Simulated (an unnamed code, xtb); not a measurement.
## Relative energy of two structures of C2H6MgSn

Structure a: a singlet given by its coordinates. Structure b: `C[CH2][Sn][MgH]`, a singlet. Both are isolated molecules in the gas phase, relaxed with B3LYP-D3(BJ)/def2-SVP; the shapes shown needn't be the lowest conformers.

a (Å):

```xyz
10

C    -1.3484   -0.3063    0.2262
C    -1.7997   -1.7557    0.0561
Mg    1.3817   -2.0625    1.8517
Sn   -0.2551   -3.3970   -0.1167
H    -0.8651   -0.1460    1.2080
H    -0.6147   -0.0171   -0.5433
H    -2.1894    0.4101    0.1690
H    -2.5037   -2.0509    0.8522
H    -2.3569   -1.8664   -0.8945
H     0.9297   -2.2740   -0.9253
```

Close contacts (Å): C1–C2 1.53, C2–Sn4 2.26, Mg3–Sn4 2.89, C1–H5 1.11, C1–H6 1.10, C1–H7 1.11, C2–H8 1.10, C2–H9 1.11, Sn4–H10 1.82.

b (Å):

```xyz
10

C    -0.3176    0.3482   -0.0459
C    -1.3227    0.9332   -1.0377
Mg   -4.2581    1.5338   -3.3208
Sn   -3.0911   -0.4073   -1.4585
H     0.5342    1.0283    0.1386
H     0.1005   -0.6064   -0.4067
H    -0.7852    0.1399    0.9310
H    -0.8455    1.1583   -2.0093
H    -1.7246    1.8995   -0.6811
H    -4.9579    2.6624   -4.4181
```

Estimate which is lower in electronic energy at CCSD(T)/def2-SVP + ΔMP2/def2-TZVPP, and by roughly how much.

The CCSD(T)/def2-SVP + ΔMP2/def2-TZVPP calculation puts structure a lower, by 0.429 eV.

Level by level:

| level | geometry | E(b) − E(a) (eV) | departure from the last row (eV) | job, with rough time for the two |
| --- | --- | --- | --- | --- |
| B3LYP-D3(BJ)/def2-SVP | B3LYP-D3(BJ)/def2-SVP | +0.346 | −0.083 | optimisation, 97 s |
| HF/def2-SVP | B3LYP-D3(BJ)/def2-SVP | −0.134 | −0.563 | part of the CCSD(T) run |
| MP2/def2-SVP | B3LYP-D3(BJ)/def2-SVP | +0.231 | −0.198 | part of the CCSD(T) run |
| CCSD(T)/def2-SVP | B3LYP-D3(BJ)/def2-SVP | +0.282 | −0.147 | single point |
| CCSD(T)/def2-SVP + ΔMP2/def2-TZVPP | B3LYP-D3(BJ)/def2-SVP | +0.429 |  | single point, 73 s |

HF/def2-SVP puts the two in the other order. The largest departure from CCSD(T)/def2-SVP + ΔMP2/def2-TZVPP is that of HF/def2-SVP, 0.563 eV. Levels run at GFN2-xTB geometries aren't shown. The last row adds to CCSD(T) the change of the MP2 difference between the two basis sets, here +0.147 eV, a large step that makes the value less sure.

With harmonic frequencies from B3LYP-D3(BJ)/def2-SVP (ideal gas, rigid rotor, one conformer each, 298.15 K, 1 atm): on the last row, ΔE + ΔZPE = +0.408 eV. A mode under 50 cm⁻¹ makes harmonic enthalpies and free energies unreliable, so none is given.

The correlated steps freeze 7 core orbitals; the filled d shell of Sn is correlated; the last core shell of Mg is correlated, in a basis made for valence electrons. Atoms past krypton carry core potentials in the def2 sets and no spin–orbit term is included. Programs: unnamed code; the last row on 2 threads of Intel(R) Xeon(R) Processor @ 2.70GHz on a shared host.
